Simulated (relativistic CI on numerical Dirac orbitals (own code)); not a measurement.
Rg93+: q coefficients and field-shift factors

Method of calculation: Dirac-Coulomb-Breit CI, separate exchange-only KLI orbitals for each configuration, derivatives by finite differences, unscaled Slater integrals, QED left out (own radial code, finite nucleus).

Configurations in the expansion (outside the closed core [Ne]): 3s2 3p6, 3s2 3p5 3d, 3s2 3p4 3d2, 3s 3p6 3d, 3p6 3d2, 3s 3p5 3d2, 3s2 3p4 3d 4s, 3s2 3p5 4s. Levels of other configurations are missing.

With x = (α/α₀)² − 1 an excitation energy changes as ω = ω₀ + qx; K = 2q/ω₀ is the relative enhancement. Terms are leading LS components, so labels can repeat. The field-shift factor is F = δν/δ⟨r²⟩ for the transition from the lowest level.

Lowest level 3s2 3p6 1S_0.

```
           Level  ω₀ (cm⁻¹)   q (cm⁻¹)      K  F (GHz/fm²)
3s2 3p5 3d 3P°_0    3394861     419000  0.247          732
3s2 3p5 3d 3P°_1    3566858     420500  0.236          752
3s2 3p5 3d 3F°_3    3575389     379500  0.212          761
3s2 3p5 3d 3D°_2    3643802     406500  0.223          753
3s2 3p4 3d2 5D_0    6919524     877300  0.254         1600
3s2 3p4 3d2 5D_1    7050207     877600  0.249         1590
3s2 3p4 3d2 3F_3    7051215     841300  0.239         1610
3s2 3p4 3d2 3F_2    7101586     866100  0.244         1590
3s2 3p4 3d2 3G_4    7103500     814600  0.229         1610
3s2 3p4 3d2 3F_2    7295439     884200  0.242         1580
3s2 3p4 3d2 3P_2    7501913     904200  0.241         1610
3s2 3p5 3d 3F°_4    7564126  4.675e+06   1.24         1840
3s2 3p5 3d 1D°_2    7645151  4.705e+06   1.23         1790
3s2 3p4 3d2 3P_0    7779734     949900  0.244         1590
3s2 3p5 3d 3D°_3    7791223  4.709e+06   1.21         1810
3s2 3p5 3d 1P°_1    8190525  4.749e+06   1.16         1820
3s2 3p4 3d2 5F_4   10993369  5.115e+06  0.931         2660
3s2 3p4 3d2 5G_5   11029280   5.09e+06  0.923         2670
3s2 3p4 3d2 3F_3   11099373   5.13e+06  0.924         2640
3s2 3p4 3d2 3P_2   11112946  5.153e+06  0.927         2640
3s2 3p4 3d2 5D_4   11167519  5.108e+06  0.915         2670
3s2 3p4 3d2 5P_3   11194770  5.156e+06  0.921         2660
3s2 3p4 3d2 3G_5   11198704  5.088e+06  0.909         2670
```

At this charge energies of transitions that change n are usually good to better than 1 %, and those within a shell (Δn = 0) to a few per cent.
